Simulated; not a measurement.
**Nudged elastic band run: Si$_{16}$F**

Input file:

```yaml
crystal:
  lattice:
    - [0.0, 5.43, 5.43]
    - [5.43, 0.0, 5.43]
    - [5.43, 5.43, 0.0]
  atoms:
    - { symbol: Si, position: [0.00201809, 0.00362603, -0.00774913] }
    - { symbol: Si, position: [0.11329249, 0.13196403, 0.12260337] }
    - { symbol: Si, position: [-0.0101141, 0.00361094, 0.50269895] }
    - { symbol: Si, position: [0.12679553, 0.12627385, 0.62001638] }
    - { symbol: Si, position: [0.00213211, 0.50192708, -0.00786457] }
    - { symbol: Si, position: [0.12631862, 0.62620001, 0.12114165] }
    - { symbol: Si, position: [0.00112885, 0.50095113, 0.49673799] }
    - { symbol: Si, position: [0.12695004, 0.62663125, 0.61988013] }
    - { symbol: Si, position: [0.48494424, -0.01528612, 0.04528391] }
    - { symbol: Si, position: [0.63206559, 0.13192673, 0.12259924] }
    - { symbol: Si, position: [0.50370142, 0.00354685, 0.50270495] }
    - { symbol: Si, position: [0.61651271, 0.11590338, 0.65083206] }
    - { symbol: Si, position: [0.50377403, 0.50188118, -0.00782848] }
    - { symbol: Si, position: [0.63214193, 0.61305123, 0.12262767] }
    - { symbol: Si, position: [0.5039014, 0.48943215, 0.5027259] }
    - { symbol: Si, position: [0.62647469, 0.62658398, 0.61991939] }
    - { symbol: F, position: [0.38750265, 0.88735732, 0.3375126] }
magnetization:
  spin_polarized: true
basis:
  ecutwfc: 420.0
kpoints:
  mp_grid: { grid: [2, 2, 2] }
hamiltonian:
  xc: lda
  pseudopotentials: { kind: paw, paw: { folder: soft_1 } }
scf:
  occupations: { method: gaussian, width: 0.05 }
  lower_state_search: "off"
neb:
  images: 3
  f_tol: 0.03
  initial_path: idpp
  max_iterations: 80
  optimiser: lbfgs
  final_atoms:
    - { symbol: Si, position: [0.00843154, 0.00897767, -0.02559601] }
    - { symbol: Si, position: [0.12146045, 0.12176169, 0.12186476] }
    - { symbol: Si, position: [-0.0067689, -0.00635821, 0.50192523] }
    - { symbol: Si, position: [0.13992248, 0.1402654, 0.58037599] }
    - { symbol: Si, position: [-0.00169969, 0.49870764, 0.00520161] }
    - { symbol: Si, position: [0.12142305, 0.63550531, 0.1220384] }
    - { symbol: Si, position: [-0.00712715, 0.51216313, 0.50201264] }
    - { symbol: Si, position: [0.12123796, 0.6233673, 0.63263688] }
    - { symbol: Si, position: [0.49828803, -0.0011136, 0.00499671] }
    - { symbol: Si, position: [0.63519624, 0.12182887, 0.12179133] }
    - { symbol: Si, position: [0.51185324, -0.00664375, 0.5017684] }
    - { symbol: Si, position: [0.62294567, 0.12181047, 0.63242191] }
    - { symbol: Si, position: [0.49824143, 0.49861303, 0.00485749] }
    - { symbol: Si, position: [0.62375315, 0.62426578, 0.1279547] }
    - { symbol: Si, position: [0.49880488, 0.49942606, 0.50349597] }
    - { symbol: Si, position: [0.62294229, 0.62343834, 0.63270811] }
    - { symbol: F, position: [0.23751209, 1.23784095, 0.28762018] }
  order_check: true
```

Run as:

```bash
$ dft run input.yaml --threads 2 --pin off --max-ram 5120MiB --backend cpu --events-out ev --progress --plain --runs-dir out
```

Output, in part (warnings, iteration lines):

```
NEB end point (image 0): max|allowed force component| = 2.559e-2 eV/Å (the criterion of neb.relax_end_points is 1.000e-2)
NEB end point (image 4): max|allowed force component| = 2.891e-2 eV/Å (the criterion of neb.relax_end_points is 1.000e-2)
NEB iter   1: max|band force component| = 8.406e-1 eV/Å  barrier→ = 0.7518 eV  barrier← = 0.7517 eV  Δτ_max = 0.0123 Å  (60 SCF iters)
NEB iter   2: max|band force component| = 6.551e-1 eV/Å  barrier→ = 0.7156 eV  barrier← = 0.7156 eV  Δτ_max = 0.0584 Å  (21 SCF iters)
NEB iter   3: max|band force component| = 2.289e-1 eV/Å  barrier→ = 0.6241 eV  barrier← = 0.6240 eV  CI = image 2  Δτ_max = 0.0037 Å  (24 SCF iters)
NEB iter   4: max|band force component| = 1.893e-1 eV/Å  barrier→ = 0.6195 eV  barrier← = 0.6195 eV  CI = image 2  Δτ_max = 0.0400 Å  (18 SCF iters)
NEB iter   5: max|band force component| = 1.410e-1 eV/Å  barrier→ = 0.5928 eV  barrier← = 0.5927 eV  CI = image 2  Δτ_max = 0.0362 Å  (22 SCF iters)
NEB iter   6: max|band force component| = 1.154e-1 eV/Å  barrier→ = 0.5766 eV  barrier← = 0.5765 eV  CI = image 2  Δτ_max = 0.0602 Å  (21 SCF iters)
NEB iter   7: max|band force component| = 2.322e-1 eV/Å  barrier→ = 0.5665 eV  barrier← = 0.5664 eV  CI = image 2  Δτ_max = 0.0043 Å  (22 SCF iters)
NEB iter   8: max|band force component| = 1.597e-1 eV/Å  barrier→ = 0.5634 eV  barrier← = 0.5633 eV  CI = image 2  Δτ_max = 0.0101 Å  (17 SCF iters)
NEB iter   9: max|band force component| = 5.706e-2 eV/Å  barrier→ = 0.5597 eV  barrier← = 0.5597 eV  CI = image 2  Δτ_max = 0.0036 Å  (18 SCF iters)
NEB iter  10: max|band force component| = 5.177e-2 eV/Å  barrier→ = 0.5592 eV  barrier← = 0.5591 eV  CI = image 2  Δτ_max = 0.0214 Å  (17 SCF iters)
NEB iter  11: max|band force component| = 4.087e-2 eV/Å  barrier→ = 0.5567 eV  barrier← = 0.5566 eV  CI = image 2  Δτ_max = 0.0203 Å  (21 SCF iters)
NEB iter  12: max|band force component| = 1.209e-1 eV/Å  barrier→ = 0.5561 eV  barrier← = 0.5560 eV  CI = image 2  Δτ_max = 0.0024 Å  (21 SCF iters)
NEB iter  13: max|band force component| = 8.245e-2 eV/Å  barrier→ = 0.5556 eV  barrier← = 0.5556 eV  CI = image 2  Δτ_max = 0.0056 Å  (14 SCF iters)
NEB iter  14: max|band force component| = 1.747e-2 eV/Å  barrier→ = 0.5551 eV  barrier← = 0.5550 eV  CI = image 2  CI's point: of a kind that is not told: the force calls were inconclusive, a negative curvature could not be distinguished from the path's own, the only one lies far off the path, or fixed occupations may fill a level only in part  Δτ_max = 0.0000 Å  (227 SCF iters)
```

It converged. By the program's own check the climbing image is of a kind that is not told: the force calls were inconclusive, a negative curvature could not be distinguished from the path's own, the only one lies far off the path, or fixed occupations may fill a level only in part (lowest curvatures found: -1.94 and 0.44 eV/Å²). Limits of this set-up: coarse k mesh, PAW files made for another functional, a small cell, in which the defect meets its images.

Final band (atoms are numbered from 1 in the order of the input):

| image | path coordinate (Å) | energy (eV) | Si9–F17 (Å) | Si4–F17 (Å) |
| --- | --- | --- | --- | --- |
| 0 | 0.00 | 0.00 | 1.83 | 2.84 |
| 1 | 0.60 | 0.27 | 2.01 | 2.53 |
| 2 | 1.20 | 0.56 | 2.27 | 2.30 |
| 3 | 1.80 | 0.28 | 2.50 | 2.08 |
| 4 | 2.41 | 0.00 | 2.84 | 1.84 |

Run time: 2.4 min on 2 threads of Intel(R) Xeon(R) 6975P-C (Granite Rapids) (shared host), peak memory 1.3 GiB.
